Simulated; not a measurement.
## Correcting a cheap level on carbon molecules

The dipole moment in D of 6 carbon molecules: x at B3LYP/6-31G* (spherical functions), y as measured (NIST CCCBDB). Shapes, held fixed at every level: PBE0-D4/def2-TZVP. Programs: an electronic-structure code.

| molecule | x (D) | y (D) |
| --- | --- | --- |
| C2H2F2 (vinylidene fluoride) | 0.95 | 1.38 |
| C2HF3 (trifluoroethylene) | 1.11 | ? |
| C2H3F (SMILES C=CF) | 1.20 | 1.43 |
| CHCl2F (dichlorofluoromethane) | 1.34 | 1.29 |
| CH3F (fluoromethane) | 1.69 | 1.85 |
| C2H5Br (bromoethane) | 2.24 | 2.03 |

Task: Fit y = c + s·x to the known rows and predict y for C2HF3.

Result: 
1. Means of the 5 rows: x = 1.4840, y = 1.596.
2. Σ(Δx)² = 1.0005, Σ(Δx·Δy) = 0.58698, so the slope is 0.58698/1.0005 = 0.58669.
3. Intercept: 1.596 − (0.58669) × 1.4840 = 0.725. The largest residual of the fit is 0.22.
4. C2HF3: 0.725 + 0.58669 × 1.11 = 1.38 D.

The measured value is 1.40 D, so the prediction is off by -0.02 D, within the largest residual. Uncorrected, B3LYP/6-31G* (spherical functions) misses C2HF3 by -0.29 D, and the other rows by 0.22 on average. With references in doubt, neither the misses nor the line can be laid on the level alone. Left out in turn, the other rows are missed by 0.14 D on average. The tabulated value of C2HF3 is in doubt (older tables, estimates, or at odds with other calculations) and kept here. Relativity is left out for Br.

Timing: 34 timed runs behind this needed 0.08 to 20 s of wall time each (median 0.58 s), on one thread of various Arm Neoverse and Intel Xeon processors. Launch command of the longest: `dft run input.yaml --threads 1 --pin off --max-ram 3480MiB --events-out events.jsonl --progress --plain --runs-dir runs`. The hosts were shared, and the program was a development build.
